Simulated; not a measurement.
The numbers below are computed, except where a source is named.
Cu III, 27 electrons, occupied as [Ar] 3d9 (the NIST ground configuration). Code: a radial shooting solver on a logarithmic mesh with Libxc functionals. Model: scalar-relativistic Kohn-Sham, BLYP, spin-polarised, spherical densities, finite nucleus; open shells are filled with parallel spins first; Fermi nuclear charge, rms radius 3.8823 fm.

X-ray form factor f0, the Fourier transform of the density (f0(0) = 27):

sin(theta)/lambda (1/angstrom),f0 (electrons)
0.05,26.715
0.1,25.901
0.15,24.664
0.2,23.143
0.25,21.472
0.3,19.761
0.4,16.515
0.5,13.753
0.6,11.568
0.8,8.711
1,7.185
1.25,6.105
1.5,5.298
2,3.849

Timing: the run behind this needed 0.19 s of wall time on one thread (processor not recorded).
